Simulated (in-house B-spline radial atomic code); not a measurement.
Whole-atom quantities along the 81-electron series, configuration [Xe] 4f14 5d10 5f1 6s2. Breit and QED terms are first order and not part of the total energy; the density at the nucleus is averaged over the nuclear charge. Computed with a B-spline radial code for spherical atoms: Dirac-Hartree-Fock, average of the configuration, finite nuclei.

For ions that NIST doesn't list, the configuration is carried over from the isoelectronic series.

```json
{"ion": "Cm15+", "Z": "96", "E/Z² (Eh)": "-3.3923", "Σ<r²> (bohr²)": "18.871", "n(0)/Z³ (bohr⁻³)": "8.5168", "Lamb diamagnetic shielding (ppm)": "14918.9", "repulsion over attraction": "0.12704", "Breit energy (eV)": "1162.93", "vacuum polarisation (eV)": "-280.16", "Dirac less non-relativistic energy (Eh)": "-2932.71"}
{"ion": "Bk16+", "Z": "97", "E/Z² (Eh)": "-3.4129", "Σ<r²> (bohr²)": "17.964", "n(0)/Z³ (bohr⁻³)": "8.9758", "Lamb diamagnetic shielding (ppm)": "15197.1", "repulsion over attraction": "0.12565", "Breit energy (eV)": "1208.32", "vacuum polarisation (eV)": "-298.53", "Dirac less non-relativistic energy (Eh)": "-3084.86"}
{"ion": "Cf17+", "Z": "98", "E/Z² (Eh)": "-3.4335", "Σ<r²> (bohr²)": "17.129", "n(0)/Z³ (bohr⁻³)": "9.4357", "Lamb diamagnetic shielding (ppm)": "15480.3", "repulsion over attraction": "0.12426", "Breit energy (eV)": "1255.14", "vacuum polarisation (eV)": "-318.02", "Dirac less non-relativistic energy (Eh)": "-3243.72"}
{"ion": "Es18+", "Z": "99", "E/Z² (Eh)": "-3.4543", "Σ<r²> (bohr²)": "16.355", "n(0)/Z³ (bohr⁻³)": "9.9487", "Lamb diamagnetic shielding (ppm)": "15769.2", "repulsion over attraction": "0.12287", "Breit energy (eV)": "1303.48", "vacuum polarisation (eV)": "-338.93", "Dirac less non-relativistic energy (Eh)": "-3409.95"}
{"ion": "Fm19+", "Z": "100", "E/Z² (Eh)": "-3.4751", "Σ<r²> (bohr²)": "15.637", "n(0)/Z³ (bohr⁻³)": "10.462", "Lamb diamagnetic shielding (ppm)": "16063.5", "repulsion over attraction": "0.12148", "Breit energy (eV)": "1353.35", "vacuum polarisation (eV)": "-361.12", "Dirac less non-relativistic energy (Eh)": "-3583.46"}
{"ion": "Md20+", "Z": "101", "E/Z² (Eh)": "-3.4962", "Σ<r²> (bohr²)": "14.969", "n(0)/Z³ (bohr⁻³)": "11.045", "Lamb diamagnetic shielding (ppm)": "16364.3", "repulsion over attraction": "0.12007", "Breit energy (eV)": "1404.85", "vacuum polarisation (eV)": "-384.98", "Dirac less non-relativistic energy (Eh)": "-3765.08"}
{"ion": "No21+", "Z": "102", "E/Z² (Eh)": "-3.5173", "Σ<r²> (bohr²)": "14.345", "n(0)/Z³ (bohr⁻³)": "11.667", "Lamb diamagnetic shielding (ppm)": "16671.6", "repulsion over attraction": "0.11867", "Breit energy (eV)": "1458.03", "vacuum polarisation (eV)": "-410.51", "Dirac less non-relativistic energy (Eh)": "-3954.94"}
{"ion": "Lr22+", "Z": "103", "E/Z² (Eh)": "-3.5386", "Σ<r²> (bohr²)": "13.761", "n(0)/Z³ (bohr⁻³)": "12.27", "Lamb diamagnetic shielding (ppm)": "16984.9", "repulsion over attraction": "0.11726", "Breit energy (eV)": "1512.87", "vacuum polarisation (eV)": "-437.53", "Dirac less non-relativistic energy (Eh)": "-4152.87"}
{"ion": "Rf23+", "Z": "104", "E/Z² (Eh)": "-3.5602", "Σ<r²> (bohr²)": "13.213", "n(0)/Z³ (bohr⁻³)": "12.977", "Lamb diamagnetic shielding (ppm)": "17306.1", "repulsion over attraction": "0.11585", "Breit energy (eV)": "1569.56", "vacuum polarisation (eV)": "-466.74", "Dirac less non-relativistic energy (Eh)": "-4360.28"}
{"ion": "Db24+", "Z": "105", "E/Z² (Eh)": "-3.5819", "Σ<r²> (bohr²)": "12.699", "n(0)/Z³ (bohr⁻³)": "13.735", "Lamb diamagnetic shielding (ppm)": "17635", "repulsion over attraction": "0.11444", "Breit energy (eV)": "1628.12", "vacuum polarisation (eV)": "-498.03", "Dirac less non-relativistic energy (Eh)": "-4577.09"}
{"ion": "Sg25+", "Z": "106", "E/Z² (Eh)": "-3.6038", "Σ<r²> (bohr²)": "12.215", "n(0)/Z³ (bohr⁻³)": "14.547", "Lamb diamagnetic shielding (ppm)": "17971.9", "repulsion over attraction": "0.11302", "Breit energy (eV)": "1688.61", "vacuum polarisation (eV)": "-531.56", "Dirac less non-relativistic energy (Eh)": "-4803.75"}
{"ion": "Bh26+", "Z": "107", "E/Z² (Eh)": "-3.626", "Σ<r²> (bohr²)": "11.759", "n(0)/Z³ (bohr⁻³)": "15.417", "Lamb diamagnetic shielding (ppm)": "18317.4", "repulsion over attraction": "0.11159", "Breit energy (eV)": "1751.11", "vacuum polarisation (eV)": "-567.53", "Dirac less non-relativistic energy (Eh)": "-5040.72"}
{"ion": "Hs27+", "Z": "108", "E/Z² (Eh)": "?", "Σ<r²> (bohr²)": "?", "n(0)/Z³ (bohr⁻³)": "?", "Lamb diamagnetic shielding (ppm)": "?", "repulsion over attraction": "?", "Breit energy (eV)": "?", "vacuum polarisation (eV)": "?", "Dirac less non-relativistic energy (Eh)": "?"}
{"ion": "Mt28+", "Z": "109", "E/Z² (Eh)": "-3.6711", "Σ<r²> (bohr²)": "10.922", "n(0)/Z³ (bohr⁻³)": "17.272", "Lamb diamagnetic shielding (ppm)": "19034.6", "repulsion over attraction": "0.10874", "Breit energy (eV)": "1882.4", "vacuum polarisation (eV)": "-647.1", "Dirac less non-relativistic energy (Eh)": "-5546.83"}
{"ion": "Ds29+", "Z": "110", "E/Z² (Eh)": "-3.694", "Σ<r²> (bohr²)": "10.536", "n(0)/Z³ (bohr⁻³)": "18.272", "Lamb diamagnetic shielding (ppm)": "19407.6", "repulsion over attraction": "0.10731", "Breit energy (eV)": "1951.36", "vacuum polarisation (eV)": "-691.16", "Dirac less non-relativistic energy (Eh)": "-5817.05"}
{"ion": "Rg30+", "Z": "111", "E/Z² (Eh)": "-3.7173", "Σ<r²> (bohr²)": "10.171", "n(0)/Z³ (bohr⁻³)": "19.436", "Lamb diamagnetic shielding (ppm)": "19792.6", "repulsion over attraction": "0.10587", "Breit energy (eV)": "2022.81", "vacuum polarisation (eV)": "-739.04", "Dirac less non-relativistic energy (Eh)": "-6100.49"}
{"ion": "Cn31+", "Z": "112", "E/Z² (Eh)": "?", "Σ<r²> (bohr²)": "?", "n(0)/Z³ (bohr⁻³)": "?", "Lamb diamagnetic shielding (ppm)": "?", "repulsion over attraction": "?", "Breit energy (eV)": "?", "vacuum polarisation (eV)": "?", "Dirac less non-relativistic energy (Eh)": "?"}
{"ion": "Fl33+", "Z": "114", "E/Z² (Eh)": "?", "Σ<r²> (bohr²)": "?", "n(0)/Z³ (bohr⁻³)": "?", "Lamb diamagnetic shielding (ppm)": "?", "repulsion over attraction": "?", "Breit energy (eV)": "?", "vacuum polarisation (eV)": "?", "Dirac less non-relativistic energy (Eh)": "?"}
{"ion": "Mc34+", "Z": "115", "E/Z² (Eh)": "-3.8139", "Σ<r²> (bohr²)": "8.8814", "n(0)/Z³ (bohr⁻³)": "24.862", "Lamb diamagnetic shielding (ppm)": "21451.3", "repulsion over attraction": "0.10007", "Breit energy (eV)": "2334.48", "vacuum polarisation (eV)": "-968.88", "Dirac less non-relativistic energy (Eh)": "-7369.85"}
{"ion": "Lv35+", "Z": "116", "E/Z² (Eh)": "-3.839", "Σ<r²> (bohr²)": "8.5967", "n(0)/Z³ (bohr⁻³)": "26.458", "Lamb diamagnetic shielding (ppm)": "21899.8", "repulsion over attraction": "0.098607", "Breit energy (eV)": "2419.51", "vacuum polarisation (eV)": "-1037.67", "Dirac less non-relativistic energy (Eh)": "-7724.69"}
{"ion": "Ts36+", "Z": "117", "E/Z² (Eh)": "-3.8646", "Σ<r²> (bohr²)": "8.3249", "n(0)/Z³ (bohr⁻³)": "28.236", "Lamb diamagnetic shielding (ppm)": "22364.7", "repulsion over attraction": "0.097134", "Breit energy (eV)": "2507.79", "vacuum polarisation (eV)": "-1112.33", "Dirac less non-relativistic energy (Eh)": "-8096.82"}
{"ion": "Og37+", "Z": "118", "E/Z² (Eh)": "-3.8907", "Σ<r²> (bohr²)": "8.0653", "n(0)/Z³ (bohr⁻³)": "30.157", "Lamb diamagnetic shielding (ppm)": "22846.3", "repulsion over attraction": "0.095653", "Breit energy (eV)": "2599.41", "vacuum polarisation (eV)": "-1192.97", "Dirac less non-relativistic energy (Eh)": "-8486.6"}
```

**Question.** Fill in the row of Hs27+.

**Answer.** E/Z² (Eh): -3.6485; Σ<r²> (bohr²): 11.329; n(0)/Z³ (bohr⁻³): 16.382; Lamb diamagnetic shielding (ppm): 18672.3; repulsion over attraction: 0.11016; Breit energy (eV): 1815.75; vacuum polarisation (eV): -606.3; Dirac less non-relativistic energy (Eh): -5288.77.

**Question.** Fill in the row of Cn31+.

**Answer.** E/Z² (Eh): -3.7409; Σ<r²> (bohr²): 9.8236; n(0)/Z³ (bohr⁻³): 20.628; Lamb diamagnetic shielding (ppm): 20188; repulsion over attraction: 0.10443; Breit energy (eV): 2096.67; vacuum polarisation (eV): -790.18; Dirac less non-relativistic energy (Eh): -6396.42.

**Question.** Fill in the row of Fl33+.

**Answer.** E/Z² (Eh): -3.7891; Σ<r²> (bohr²): 9.1802; n(0)/Z³ (bohr⁻³): 23.306; Lamb diamagnetic shielding (ppm): 21016.2; repulsion over attraction: 0.10153; Breit energy (eV): 2252.34; vacuum polarisation (eV): -904.55; Dirac less non-relativistic energy (Eh): -7030.11.

**Question.** With what power of Z does the column «Dirac less non-relativistic energy (Eh)» change over this range?

**Answer.** A fit of the logarithm of its size against log Z from Z = 96 to 118 has slope 5.14. An unscreened hydrogenic electron would give 4 at low Z; screening makes the apparent power larger near the neutral end, and relativity raises it again at high Z.

Time and hardware: 44 timed runs behind this needed 0.08 to 3.8 s of wall time each (median 0.5 s), on one thread (processor not recorded).
